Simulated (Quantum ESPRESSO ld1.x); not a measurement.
Md IV, configuration [Rn] 5f12 (the NIST ground configuration). Method: Dirac Kohn-Sham, relativistic LDA (MacDonald-Vosko exchange, VWN5 correlation), spin-unpolarised, spherical densities, point nucleus; open shells fill j = l - 1/2 first; computed with ld1.x of Quantum ESPRESSO 7.5.

Unscreened Slater integrals over Kohn-Sham orbitals (hartree). Large and small components are both included.

\begin{tabular}{lr}
integral & value \\ \hline
F0(5f7/2,5f7/2) & 0.86667 \\
F2(5f7/2,5f7/2) & 0.42821 \\
F4(5f7/2,5f7/2) & 0.27931 \\
F6(5f7/2,5f7/2) & 0.20505 \\
F0(5f7/2,5f5/2) & 0.87953 \\
F2(5f7/2,5f5/2) & 0.43490 \\
F4(5f7/2,5f5/2) & 0.28388 \\
G2(5f7/2,5f5/2) & 0.43411 \\
G4(5f7/2,5f5/2) & 0.28346 \\
G6(5f7/2,5f5/2) & 0.20820 \\
F0(5f7/2,6p3/2) & 0.64744 \\
F2(5f7/2,6p3/2) & 0.27104 \\
G2(5f7/2,6p3/2) & 0.16329 \\
G4(5f7/2,6p3/2) & 0.12219 \\
F0(5f7/2,6p1/2) & 0.73366 \\
G4(5f7/2,6p1/2) & 0.17735 \\
F0(5f5/2,5f5/2) & 0.89295 \\
F2(5f5/2,5f5/2) & 0.44228 \\
F4(5f5/2,5f5/2) & 0.28902 \\
F0(5f5/2,6p3/2) & 0.65214 \\
F2(5f5/2,6p3/2) & 0.26757 \\
G2(5f5/2,6p3/2) & 0.15471 \\
G4(5f5/2,6p3/2) & 0.11676 \\
F0(5f5/2,6p1/2) & 0.74067 \\
G2(5f5/2,6p1/2) & 0.23612 \\
F0(6p3/2,6p3/2) & 0.56159 \\
F2(6p3/2,6p3/2) & 0.30763 \\
F0(6p3/2,6p1/2) & 0.60514 \\
G2(6p3/2,6p1/2) & 0.30098 \\
F0(6p1/2,6p1/2) & 0.66650 \\
\end{tabular}

Time and hardware: the run behind this took 0.94 s (wall time) on one thread of Intel Xeon at 2.6 GHz. The host was shared, so the time is rough.
